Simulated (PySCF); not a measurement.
C₄H₅BS.
SMILES: `c1sc(cc1)B`

The closed-shell ground state was solved at several levels (PySCF, density fitting, gas phase, non-relativistic). Isolated species at its PBE0-D3(BJ)/def2-SVP geometry, gas phase.

```tsv
level	basis functions	HOMO (eV)	LUMO (eV)	gap (eV)	dipole (D)
B3LYP/6-31G*	98	-6.90	-1.90	5.00	2.25
B3LYP/def2-TZVP	222	-7.18	-2.23	4.95	2.17
wB97X-D/def2-SVPD	167	-9.19	-0.36	8.83	2.00
```

**Question.** What might B3LYP/cc-pVTZ (254 basis functions) give for the same quantities?

**Answer.** HOMO -7.16 eV, LUMO -2.21 eV, gap 4.95 eV, dipole 2.20 D.

**Question.** How much does the basis alone move the frontier levels among the 3 B3LYP rows (the withheld one included)?

**Answer.** The HOMO by 0.28 eV and the LUMO by 0.33 eV. By rising basis size (HOMO, LUMO in eV): 6-31G* -6.90, -1.90; def2-TZVP -7.18, -2.23; cc-pVTZ -7.16, -2.21.

**Question.** How far do the dipole and the HOMO energy spread over the levels?

**Answer.** The dipole runs from 2.00 to 2.25 D (mean 2.15 D) and the HOMO from -9.19 to -6.90 eV.

Time and hardware: 4 timed runs behind this (inputs of 11 atoms) needed 13 to 53 s of wall time each, on one thread of Arm Neoverse V2 (where recorded). Some hosts were shared with other jobs.
